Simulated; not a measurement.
Program: an electronic-structure code.

input.yaml

```yaml
crystal:
  lattice:
    - [8.1, 0.0, 0.0]
    - [0.0, 8.1, 0.0]
    - [0.0, 0.0, 8.1]
  atoms:
    - { symbol: Al, position: [0.49719788, -0.0025574, -0.00255888] }
    - { symbol: Al, position: [0.75003215, 0.25030789, 0.00277184] }
    - { symbol: Al, position: [0.75003216, 0.00277288, 0.25030898] }
    - { symbol: Al, position: [0.00285336, -0.0026455, -0.00264699] }
    - { symbol: Al, position: [0.24997372, 0.25015758, 0.0153192] }
    - { symbol: Al, position: [0.49705688, 0.50315022, -0.00269819] }
    - { symbol: Al, position: [0.74993666, 0.75021427, 0.01532011] }
    - { symbol: Al, position: [0.24997371, 0.01531829, 0.2501537] }
    - { symbol: Al, position: [0.50251399, 0.25030738, 0.25030845] }
    - { symbol: Al, position: [0.75003251, 0.49773375, 0.25030807] }
    - { symbol: Al, position: [0.49705226, -0.00270134, 0.50315311] }
    - { symbol: Al, position: [0.75003253, 0.25030696, 0.49773335] }
    - { symbol: Al, position: [0.74993666, 0.01531952, 0.75021219] }
    - { symbol: Al, position: [0.0029957, 0.50323942, -0.00278795] }
    - { symbol: Al, position: [0.25006919, 0.75035972, 0.058881] }
    - { symbol: Al, position: [-0.00251685, 0.25030769, 0.2503088] }
    - { symbol: Al, position: [0.24997344, 0.48525029, 0.25015128] }
    - { symbol: Al, position: [0.51505085, 0.75021506, 0.25015228] }
    - { symbol: Al, position: [0.00300042, -0.00279118, 0.5032424] }
    - { symbol: Al, position: [0.24997345, 0.25015514, 0.48525021] }
    - { symbol: Al, position: [0.49691547, 0.50329284, 0.5032911] }
    - { symbol: Al, position: [0.74993691, 0.75021553, 0.48524858] }
    - { symbol: Al, position: [0.25006919, 0.05889307, 0.75036264] }
    - { symbol: Al, position: [0.51505116, 0.25015616, 0.75021298] }
    - { symbol: Al, position: [0.7499369, 0.48524834, 0.75021346] }
    - { symbol: Al, position: [-0.0150103, 0.75021462, 0.25015231] }
    - { symbol: Al, position: [0.00313849, 0.50338369, 0.50338193] }
    - { symbol: Al, position: [0.25006917, 0.75036118, 0.44095429] }
    - { symbol: Al, position: [-0.01501063, 0.25015617, 0.75021255] }
    - { symbol: Al, position: [0.25006914, 0.44096544, 0.75036408] }
    - { symbol: Al, position: [0.55876208, 0.75035971, 0.75036261] }
    - { symbol: Al, position: [-0.05918544, 0.75035993, 0.75036285] }
    - { symbol: Al, position: [0.2497089, 0.74979169, 0.74977597] }
basis:
  ecutwfc: 420.0
kpoints:
  mp_grid: { grid: [2, 2, 2] }
hamiltonian:
  xc: pbe
  pseudopotentials: { kind: paw, paw: { folder: soft_1 } }
scf:
  occupations: { method: gaussian, width: 0.05 }
  lower_state_search: "off"
  max_iter: 87
neb:
  images: 7
  f_tol: 0.05
  initial_path: linear
  max_iterations: 8
  optimiser: fire
  final_atoms:
    - { symbol: Al, position_ang: [0.49994486, 0.0150759, -5.439e-05] }
    - { symbol: Al, position_ang: [0.7521181, 0.25028534, 0.00025515] }
    - { symbol: Al, position_ang: [0.74646225, -0.0033506, 0.25353179] }
    - { symbol: Al, position_ang: [-0.00030938, 0.00242685, 0.00024856] }
    - { symbol: Al, position_ang: [0.24755863, 0.25027804, 0.00024833] }
    - { symbol: Al, position_ang: [0.49992201, 0.48538272, -4.942e-05] }
    - { symbol: Al, position_ang: [0.76459413, 0.75007721, -4.906e-05] }
    - { symbol: Al, position_ang: [0.25296292, -0.00296918, 0.25313045] }
    - { symbol: Al, position_ang: [0.49992326, 0.24993205, 0.23536006] }
    - { symbol: Al, position_ang: [0.74609122, 0.50390554, 0.25390158] }
    - { symbol: Al, position_ang: [0.49955257, 0.05829182, 0.50035386] }
    - { symbol: Al, position_ang: [0.76459454, 0.24993286, 0.50007534] }
    - { symbol: Al, position_ang: [0.74677017, -0.00306079, 0.74693526] }
    - { symbol: Al, position_ang: [-0.00031656, 0.49787196, 0.0002547] }
    - { symbol: Al, position_ang: [0.23490063, 0.75005423, -5.43e-05] }
    - { symbol: Al, position_ang: [-0.00031604, 0.25028449, 0.24786106] }
    - { symbol: Al, position_ang: [0.2532962, 0.50348614, 0.25348297] }
    - { symbol: Al, position_ang: [0.49954564, 0.75040708, 0.19065183] }
    - { symbol: Al, position_ang: [9.038e-05, 0.01507799, 0.50005468] }
    - { symbol: Al, position_ang: [0.2348997, 0.24992702, 0.50005416] }
    - { symbol: Al, position_ang: [0.49954498, 0.44056383, 0.50036071] }
    - { symbol: Al, position_ang: [0.80952271, 0.75040806, 0.50036116] }
    - { symbol: Al, position_ang: [0.25268848, -0.0026942, 0.74730247] }
    - { symbol: Al, position_ang: [0.49994417, 0.24992669, 0.76505416] }
    - { symbol: Al, position_ang: [0.74641284, 0.50358454, 0.74659693] }
    - { symbol: Al, position_ang: [8.464e-05, 0.75007489, 0.2353592] }
    - { symbol: Al, position_ang: [8.423e-05, 0.48538141, 0.50007435] }
    - { symbol: Al, position_ang: [0.19179268, 0.75040002, 0.50035362] }
    - { symbol: Al, position_ang: [-0.00030952, 0.25027852, 0.75241458] }
    - { symbol: Al, position_ang: [0.25300872, 0.50318058, 0.74698084] }
    - { symbol: Al, position_ang: [0.49955221, 0.75040077, 0.80837828] }
    - { symbol: Al, position_ang: [9.057e-05, 0.75005537, 0.76505539] }
    - { symbol: Al, position_ang: [0.50093422, 0.74918578, 0.49930759] }
  order_check: true
```

Command:

```bash
$ dft run input.yaml --threads 2 --pin off --max-ram 5120MiB --backend cpu --events-out ev --progress --plain --runs-dir out
```

Task: Does this input run?

Result: The program refused the input.

```
Error: 33 input errors — fix all and re-run
  1. invalid value for `neb.final_atoms`: atom 0 takes position alone, and under basis.gaussian position_ang alone
  2. invalid value for `neb.final_atoms`: atom 1 takes position alone, and under basis.gaussian position_ang alone
  3. invalid value for `neb.final_atoms`: atom 2 takes position alone, and under basis.gaussian position_ang alone
  4. invalid value for `neb.final_atoms`: atom 3 takes position alone, and under basis.gaussian position_ang alone
  5. invalid value for `neb.final_atoms`: atom 4 takes position alone, and under basis.gaussian position_ang alone
  6. invalid value for `neb.final_atoms`: atom 5 takes position alone, and under basis.gaussian position_ang alone
  7. invalid value for `neb.final_atoms`: atom 6 takes position alone, and under basis.gaussian position_ang alone
[...]
 31. invalid value for `neb.final_atoms`: atom 30 takes position alone, and under basis.gaussian position_ang alone
 32. invalid value for `neb.final_atoms`: atom 31 takes position alone, and under basis.gaussian position_ang alone
 33. invalid value for `neb.final_atoms`: atom 32 takes position alone, and under basis.gaussian position_ang alone
```

Cost: the PBE path search behind this (33 atoms in its input) lasted 0.03 s of wall time on 2 threads of Arm Neoverse V1. The host was shared, so the time is rough. The program was a development build.
